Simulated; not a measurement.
Reactions of CH$_{4}$OSn (`[CH3][Sn][OH]`).

Calculated with an electronic-structure code (gas phase, PBE0-D4/def2-TZVP geometries, no zero-point term in ΔE). CCSD(T)/CBS adds triple-zeta CCSD(T) − MP2 to the extrapolated MP2 energy (def2 sets, frozen cores). def2 core potentials past Kr. For Br, Ge, I, Sn, Zr outer-core shells are correlated without core-valence functions, which leaves a few kJ/mol of doubt a bond. Scalar relativity is left out up to krypton. Each species was taken in one conformer, which may not be the lowest.

(1) Order these by ΔE at CCSD(T)/CBS, lowest first. (Best estimate.)
A. `[CH3][Sn][OH]` + `F[CH2][GeH3]` → `[CH3][Sn][F]` + `O[CH2][GeH3]`
B. `[CH3][Sn][OH]` + `COB(N)N` → `C[O][Sn][OH]` + `CB(N)N`
C. `[CH3][Sn][OH]` + `C[SiH](Cl)I` → `[OH][Sn][Cl]` + `C[SiH](C)I`
D. `[CH3][Sn][OH]` + `CCC[BH][AlH2]` → `C[CH2][Sn][CH3]` + `OC[BH][AlH2]`
E. `[CH3][Sn][OH]` + `OC([SiH3])O[SiH3]` → `[OH][Sn][O][SiH3]` + `CC(O)[SiH3]`
F. `[CH3][Sn][OH]` + `CC(S)BO` → `[OH][Sn][SH]` + `CC(C)BO`
G. `[CH3][Sn][OH]` + `N=[C](N)[GeH3]` → `[NH2][Sn][OH]` + `C[C](=N)[GeH3]`
H. `[CH3][Sn][OH]` + `[OH][Zr]([OH])([Cl])[Br]` → `[CH3][Sn][Br]` + `[OH][Zr]([OH])([OH])[Cl]`

Largest T1 diagnostic: 0.017, for `C[O][Sn][OH]`.

## Answers

(1) E (-151.6 kJ/mol), F (-126.1 kJ/mol), C (-72.0 kJ/mol), G (-63.2 kJ/mol), H (-47.3 kJ/mol), A (-38.5 kJ/mol), B (-0.6 kJ/mol), D (+163.4 kJ/mol).

Wall times of runs on species here (4 to 15 atoms): PBE0-D4/def2-TZVP relaxation (25 runs), 6.5 s to 1.7 min each; PBE0-D4/def2-TZVP vibrational analysis (21 runs), 16 s to 3.2 min each. They ran on 2 to 4 threads of various AMD EPYC, Arm Neoverse and Intel Xeon processors (where recorded). Some hosts were shared, so the times are rough. The program was a development build.
